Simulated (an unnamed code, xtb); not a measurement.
**Relative energy of two isomers of CH8GeOSi2**

Structure X is `[SiH3][Si@@H]1O[CH2][GeH2]1`, a singlet and structure Y is `C1[O][GeH2][SiH2][SiH2]1`, a singlet. Both are isolated molecules in the gas phase, relaxed with B3LYP/def2-SVP; the shapes shown needn't be the lowest conformers.

X (Å):

```yaml
atoms:
  - { symbol: C, position_ang: [0.4499, 2.0634, -0.7407] }
  - { symbol: Ge, position_ang: [-1.0284, 2.2320, -2.1243] }
  - { symbol: O, position_ang: [0.9623, 0.7597, -1.0610] }
  - { symbol: Si, position_ang: [-0.9287, -1.9284, -1.9299] }
  - { symbol: Si, position_ang: [0.1120, 0.1360, -2.3992] }
  - { symbol: H, position_ang: [-1.7247, -2.3532, -3.1220] }
  - { symbol: H, position_ang: [0.0755, -2.9904, -1.6229] }
  - { symbol: H, position_ang: [-1.8510, -1.7859, -0.7647] }
  - { symbol: H, position_ang: [0.9902, -0.0149, -3.6032] }
  - { symbol: H, position_ang: [1.2376, 2.8283, -0.8523] }
  - { symbol: H, position_ang: [0.0860, 2.0911, 0.3004] }
  - { symbol: H, position_ang: [-2.4612, 2.2820, -1.5481] }
  - { symbol: H, position_ang: [-0.8637, 3.3826, -3.1424] }
```

Y (Å):

```xyz
13

C    -1.5823   -1.0199    0.7132
Ge   -0.3795    0.8660    2.3935
O    -1.6508   -0.3650    1.9686
Si   -0.0814    1.8603    0.2136
Si   -1.5205    0.2521   -0.7423
H    -0.7097   -1.7037    0.6430
H    -2.4793   -1.6567    0.6145
H    -1.0259    1.7049    3.5114
H     0.8624    0.1182    2.9436
H     1.3304    1.7912   -0.2640
H    -0.5715    3.2665    0.1479
H    -1.0276   -0.3671   -2.0096
H    -2.8729    0.8395   -0.9758
```

Estimate E(Y) − E(X) at the level CCSD(T)/def2-SVP + ΔMP2/def2-TZVPP.

Calculated at CCSD(T)/def2-SVP + ΔMP2/def2-TZVPP: E(Y) − E(X) = −15.4 kJ/mol, so structure Y lies lower.

How the difference moves with the method:

| level | geometry | E(Y) − E(X) (kJ/mol) | departure from the last row (kJ/mol) | job, with rough time for the two |
| --- | --- | --- | --- | --- |
| GFN2-xTB | GFN2-xTB | +18.0 | +33.4 | optimisation |
| HF/STO-3G | GFN2-xTB | −107.6 | −92.2 | single point, 0.51 s |
| r2SCAN-D4/def2-SVP | GFN2-xTB | −43.6 | −28.2 | single point, 4 s |
| B3LYP/def2-SVP | B3LYP/def2-SVP | −24.9 | −9.5 | optimisation, 60 s |
| HF/def2-SVP | B3LYP/def2-SVP | −27.3 | −11.9 | part of the CCSD(T) run |
| MP2/def2-SVP | B3LYP/def2-SVP | −32.7 | −17.3 | part of the CCSD(T) run |
| CCSD(T)/def2-SVP | B3LYP/def2-SVP | −32.5 | −17.1 | single point |
| CCSD(T)/def2-SVP + ΔMP2/def2-TZVPP | B3LYP/def2-SVP | −15.4 |  | single point, 47 s |

As drawn, Y has 1 Ge–O, 1 C–Si in place of 1 O–Si, 1 C–Ge. Structure X has a 4-membered ring, Y a 5-membered ring.

GFN2-xTB puts the two in the other order. The largest departure from CCSD(T)/def2-SVP + ΔMP2/def2-TZVPP is that of HF/STO-3G, 92.2 kJ/mol. A small imaginary or near-zero mode remains, so no thermal terms are given. The last row adds to CCSD(T) the change of the MP2 difference between the two basis sets, here +17.1 kJ/mol, a large step that makes the value less sure.

The correlated steps freeze 21 core orbitals; the filled d shell of Ge is correlated, in a basis made for valence electrons. Run with the unnamed code, xtb 6.7.1; the last row on 4 threads of Arm Neoverse V1 on a shared host.
